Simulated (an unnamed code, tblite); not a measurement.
Removing and adding an electron: GaMe2Cl (C2H6ClGa). Total charge 0; singlet. Geometry: PBE-D4/def2-SVP. The unnamed code, gas phase; energy differences of separate SCF runs; the oxidised species was run as a doublet alone; the reduced species was run as a doublet alone.

Cartesian coordinates in Å:
```
Ga -0.165 -0.417 0.294
C 1.737 -0.476 -0.215
H 2.287 0.334 0.309
H 1.853 -0.309 -1.305
H 2.187 -1.448 0.058
C -1.562 0.918 -0.089
H -1.844 0.856 -1.161
H -1.188 1.944 0.102
H -2.462 0.731 0.526
Cl -0.845 -2.133 1.480
```

The xTB rows come from tblite. HOMO above LUMO, or a gap near zero within one spin, warns that the state may not be the lowest or that an electron is smeared out.

Estimate orbital energies and vertical ionisation energies and electron affinities at: GFN1-xTB; GFN2-xTB; PBE-D4/def2-TZVP; PBE-D4/def2-TZVPD; r2SCAN-D4/def2-TZVP; r2SCAN-D4/def2-TZVPD; PBE0-D4/def2-TZVP; PBE0-D4/def2-TZVPD.


```json
{"level": "GFN1-xTB", "−HOMO (eV)": "11.27", "vertical IE (eV)": "13.99", "−LUMO (eV)": "5.42", "vertical EA (eV)": "2.76", "HOMO–LUMO gap (eV)": "5.85", "IE − EA (eV)": "11.23", "remarks": "–"}
{"level": "GFN2-xTB", "−HOMO (eV)": "10.87", "vertical IE (eV)": "13.66", "−LUMO (eV)": "6.24", "vertical EA (eV)": "3.53", "HOMO–LUMO gap (eV)": "4.62", "IE − EA (eV)": "10.14", "remarks": "–"}
{"level": "PBE-D4/def2-TZVP", "−HOMO (eV)": "6.56", "vertical IE (eV)": "9.44", "−LUMO (eV)": "1.71", "vertical EA (eV)": "–", "HOMO–LUMO gap (eV)": "4.85", "IE − EA (eV)": "–", "remarks": "–"}
{"level": "PBE-D4/def2-TZVPD", "−HOMO (eV)": "6.61", "vertical IE (eV)": "–", "−LUMO (eV)": "1.76", "vertical EA (eV)": "-0.38", "HOMO–LUMO gap (eV)": "4.85", "IE − EA (eV)": "–", "remarks": "HOMO above zero (-1 doublet), gap within one spin near zero (-1 doublet)"}
{"level": "r2SCAN-D4/def2-TZVP", "−HOMO (eV)": "6.85", "vertical IE (eV)": "9.59", "−LUMO (eV)": "1.46", "vertical EA (eV)": "–", "HOMO–LUMO gap (eV)": "5.40", "IE − EA (eV)": "–", "remarks": "–"}
{"level": "r2SCAN-D4/def2-TZVPD", "−HOMO (eV)": "6.88", "vertical IE (eV)": "–", "−LUMO (eV)": "1.48", "vertical EA (eV)": "-0.52", "HOMO–LUMO gap (eV)": "5.40", "IE − EA (eV)": "–", "remarks": "HOMO above zero (-1 doublet)"}
{"level": "PBE0-D4/def2-TZVP", "−HOMO (eV)": "7.83", "vertical IE (eV)": "9.79", "−LUMO (eV)": "0.91", "vertical EA (eV)": "–", "HOMO–LUMO gap (eV)": "6.92", "IE − EA (eV)": "–", "remarks": "–"}
{"level": "PBE0-D4/def2-TZVPD", "−HOMO (eV)": "7.86", "vertical IE (eV)": "–", "−LUMO (eV)": "0.94", "vertical EA (eV)": "-0.50", "HOMO–LUMO gap (eV)": "6.92", "IE − EA (eV)": "–", "remarks": "HOMO above zero (-1 doublet)"}
```

   A HOMO above zero means that the electron is unbound at that level or that self-interaction error raises the level; the energy of removing that electron tells which. Raw xTB energy differences between charge states are shifted by several eV; the methods need an empirical correction for them. A negative affinity means that the extra electron isn't bound; its size then hangs on the basis.

Wall times with 10 atoms in the input: PBE-D4/def2-TZVP single point in the unnamed code (2 runs), 1.8 to 2.8 s each on 4 threads; PBE0-D4/def2-TZVP single point in the unnamed code (2 runs), 2.3 to 4.8 s each on 4 threads; r2SCAN-D4/def2-TZVP single point in the unnamed code (2 runs), 3.4 to 7.5 s each on 4 threads; PBE-D4/def2-TZVPD single point in the unnamed code (2 runs), 2.4 to 12 s each on 4 threads; PBE0-D4/def2-TZVPD single point in the unnamed code (2 runs), 3.4 to 21 s each on 4 threads; r2SCAN-D4/def2-TZVPD single point in the unnamed code (2 runs), 4.8 to 28 s each on 4 threads. They ran on Arm Neoverse V2. Each time covers all that its run computed. The hosts were shared, so the times are rough. The unnamed code was a development build.
